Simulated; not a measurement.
Question: Neutral radon, [Rn]. Calculated with a radial shooting solver on a logarithmic mesh with Libxc functionals: non-relativistic Kohn-Sham, LDA (Slater exchange, Perdew-Wang correlation), spin-polarised, spherical densities, point nucleus. Every spin shell is full or empty, so the densities are truly spherical. Functionals are evaluated on that one density, not self-consistently. Rank these exchange functionals by their error against the exact value of the orbitals, and give that value: LDA, PBE, PBEsol, PW86, OPTX, WC, AM05, B86b, G96, EV93, APBE, SCAN, MS2, TASK, MVS.

Answer: Exact: -387.267 hartree. From best to worst, with 100 (|E| - |E exact|)/|E exact| (equal figures are ties): SCAN +0.02, MVS +0.04, B86b -0.04, APBE +0.20, PBE -0.37, G96 +0.43, PW86 -0.45, EV93 -0.58, WC -0.64, MS2 -0.70, PBEsol -1.78, TASK -1.79, OPTX +1.93, AM05 -3.53, LDA -3.71.

Time and hardware: the run behind this took 0.42 s of wall time on one thread (processor not recorded).
